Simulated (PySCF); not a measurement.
HF$_{2}$, charge -1, singlet, geometry from GFN2-xTB (in this run its highest filled SCF level lies above zero, so its values depend strongly on the basis, on diffuse functions most of all); PySCF with BLYP/STO-3G.

The PySCF input:
```python
from pyscf import gto, scf, dft

mol = gto.M(
    atom='''
F    -0.00000000   -0.00000000   -1.14069843
H     0.00000000    0.00000000    0.00000000
F     0.00000000    0.00000000    1.14069843
''',
    basis='sto-3g',
    charge=-1,
    verbose=5,
)

mf = dft.RKS(mol)
mf.xc = 'blyp'
mf.grids.atom_grid = (30, 110)
mf.kernel()
mf.analyze()
```

Question: Write the output that PySCF gives for this input, abridged.

Answer: 
```
PySCF version 2.14.0

[INPUT] verbose = 5
[INPUT] max_memory = 4000
[INPUT] num. atoms = 3
[INPUT] num. electrons = 20
[INPUT] charge = -1
[INPUT] spin (= nelec alpha-beta = 2S) = 0
[INPUT] symmetry False subgroup None
[INPUT] Mole.unit = angstrom
[INPUT] Symbol           X                Y                Z      unit          X                Y                Z       unit  Magmom
[...]
[INPUT] ---------------- BASIS SET ----------------
[INPUT] l, kappa, [nprim/nctr], expnt,             c_1 c_2 ...
[INPUT] H
[...]
                                0.62391373        0.53532814
                                0.1688554         0.44463454
[INPUT] F
[...]
                                30.360812         0.53532814
                                8.2168207         0.44463454
[...]
                                1.5022812         0.39951283
                                0.4885885         0.70011547
[...]
                                1.5022812         0.60768372
                                0.4885885         0.39195739

nuclear repulsion = 27.1385197214833
number of shells = 7
number of NR pGTOs = 33
number of NR cGTOs = 11
basis = sto-3g
ecp = {}

******** <class 'pyscf.dft.rks.RKS'> ********
method = RKS
initial guess = minao
damping factor = 0
level_shift factor = 0
DIIS = <class 'pyscf.scf.diis.CDIIS'>
diis_start_cycle = 1
diis_space = 8
diis_damp = 0
SCF conv_tol = 1e-09
SCF conv_tol_grad = None
SCF max_cycles = 50
direct_scf = True
direct_scf_tol = 1e-13
XC library pyscf.dft.libxc version 7.1.2
    S. Lehtola, C. Steigemann, M. J. T. Oliveira, and M. A. L. Marques,  SoftwareX 7, 1–5 (2018)
XC functionals = blyp
    A. D. Becke,  Phys. Rev. A 38, 3098 (1988)
    C. Lee, W. Yang, and R. G. Parr,  Phys. Rev. B 37, 785 (1988)
    B. Miehlich, A. Savin, H. Stoll, and H. Preuss,  Chem. Phys. Lett. 157, 200 (1989)
radial grids:
    Treutler-Ahlrichs [JCP 102, 346 (1995); DOI:10.1063/1.469408] (M4) radial grids

becke partition: Becke, JCP 88, 2547 (1988); DOI:10.1063/1.454033
pruning grids: <function nwchem_prune>
grids dens level: 3
symmetrized grids: False
atomic radii adjust function: <function treutler_atomic_radii_adjust>
User specified grid scheme (30, 110)
small_rho_cutoff = 0
Set gradient conv threshold to 3.16228e-05
Initial guess from minao.
atom F rad-grids = 30, ang-grids = [ 50  50  50  50  50  50  50  50  86  86  86  86  86  86  86 110 110 110
 110 110 110 110  86  86  86  86  86  86  86  86]
[...]
converged SCF energy = -197.015572891043
Total Energy =                        -197.015572891042638
[...]
Two-electron Coulomb Energy =          140.397715894300433
DFT Exchange-Correlation Energy =      -22.236786124892216
HOMO-LUMO gap [eV] =                    13.092487521092840
**** MO energy ****
[...]
 ** MO coefficients (expansion on meta-Lowdin AOs) **
               #1        #2        #3        #4        #5
0 F 1s           0.70709  -0.70711  -0.00038   0.00149   0.00229
0 F 2s           0.00228  -0.00147   0.62799  -0.70640  -0.26317
0 F 2px          0.00000   0.00000   0.00000  -0.00000   0.00000
0 F 2py         -0.00000   0.00000   0.00000  -0.00000  -0.00000
0 F 2pz          0.00096  -0.00045   0.08215  -0.03148   0.52997
1 H 1s          -0.00557  -0.00000   0.44470   0.00000   0.54749
2 F 1s           0.70709   0.70711  -0.00038  -0.00149   0.00229
2 F 2s           0.00228   0.00147   0.62799   0.70640  -0.26317
2 F 2px         -0.00000  -0.00000  -0.00000   0.00000   0.00000
2 F 2py          0.00000  -0.00000   0.00000   0.00000   0.00000
2 F 2pz         -0.00096  -0.00045  -0.08215  -0.03148  -0.52997
               #6        #7        #8        #9        #10
0 F 1s          -0.00038   0.00000   0.00000  -0.00000  -0.00000
0 F 2s          -0.03148   0.00000   0.00000   0.00000   0.00000
0 F 2px          0.00000   0.70438   0.06204   0.07155  -0.70348
0 F 2py         -0.00000  -0.06204   0.70438  -0.70348  -0.07155
0 F 2pz          0.70641  -0.00000  -0.00000  -0.00000  -0.00000
1 H 1s          -0.00000  -0.00000   0.00000  -0.00000   0.00000
2 F 1s           0.00038  -0.00000  -0.00000   0.00000   0.00000
2 F 2s           0.03148  -0.00000  -0.00000  -0.00000  -0.00000
2 F 2px          0.00000   0.70438   0.06204  -0.07155   0.70348
2 F 2py          0.00000  -0.06204   0.70438   0.70348   0.07155
2 F 2pz          0.70641  -0.00000  -0.00000  -0.00000  -0.00000
               #11
0 F 1s           0.00403
0 F 2s          -0.19069
0 F 2px         -0.00000
0 F 2py          0.00000
0 F 2pz         -0.46085
1 H 1s           0.70885
2 F 1s           0.00403
2 F 2s          -0.19069
2 F 2px         -0.00000
2 F 2py         -0.00000
2 F 2pz          0.46085
 ** Mulliken pop on meta-lowdin orthogonal AOs  **
 ** Mulliken pop  **
[...]
 ** Mulliken atomic charges  **
charge of    0F =     -0.50247
charge of    1H =      0.00494
charge of    2F =     -0.50247

WARN: System has nonzero charge -1; the dipole moment is origin-dependent.
Location of origin: [0. 0. 0.]

Dipole moment(X, Y, Z, Debye):  0.00000, -0.00000,  0.00000
```
